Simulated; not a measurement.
## Abstraction of H: C2H8BN + C3H7S → C2H7BN + C3H8S

Species: C2H8BN `BNCC`, singlet; C3H7S `CC(C)[S]`, doublet; C2H7BN `B[N]CC`, doublet; C3H8S `CC(C)S`, singlet. A radical takes H: the energy is the difference in strength between the N–H bond broken and the S–H bond made.

Shapes, held fixed at every level: PBE0-D4/def2-TZVP. Flexible molecules stand in one conformer, not always the lowest. Programs: an electronic-structure code. The zero-point and thermal change to 298 K, harmonic and unscaled (PBE0-D4/def2-TZVP), is -14.4 kJ/mol.

**Question.** Estimate ΔH(298 K) of this reaction.

**Answer.** The highest level, CCSD(T)/CBS estimate, gives ΔH(298 K) = +82.2 kJ/mol; the levels span +54.4 to +102.1. The column of differences is taken from that level and isn't an error. No measured value is set beside it here. Spin contamination: C2H7BN (⟨S²⟩ up to 0.78). Open shells run unrestricted. The CBS estimate extrapolates MP2 from def2-TZVPP and def2-QZVPP and adds CCSD(T) − MP2 in the triple-zeta set, cores frozen.

| level | kind | ΔH(298 K) (kJ/mol) | less CCSD(T)/CBS estimate |
| --- | --- | --- | --- |
| MP2/def2-TZVPP | perturbation theory | +102.1 | +19.9 |
| HF/def2-TZVPP | Hartree–Fock | +83.3 | +1.1 |
| PBE-D4/def2-TZVPP | GGA | +54.4 | -27.8 |
| r2SCAN0-D4/def2-TZVPP | global hybrid | +66.1 | -16.1 |
| wB97M-V/def2-TZVPP | range-separated hybrid | +74.3 | -7.9 |
| CCSD/def2-SVP | coupled cluster or CI | +87.3 | +5.1 |
| CCSD(T)/CBS estimate | coupled cluster or CI | +82.2 | 0.0 |

Timing: 24 of the runs behind this (inputs of 11 to 12 atoms) needed 1.6 s to 18 min of wall time each (median 11 s), on 2 to 4 threads of Arm Neoverse V1 or Intel Xeon Platinum 8488C (where recorded). Of these: PBE-D4/def2-TZVPP single point (4 runs), 1.6 to 11 s each; CCSD(T)/def2-TZVPP single point (4 runs), 59 s to 18 min each. The times give a sense of scale, and aren't a controlled comparison. Some hosts were shared with other jobs. The program was a development build.
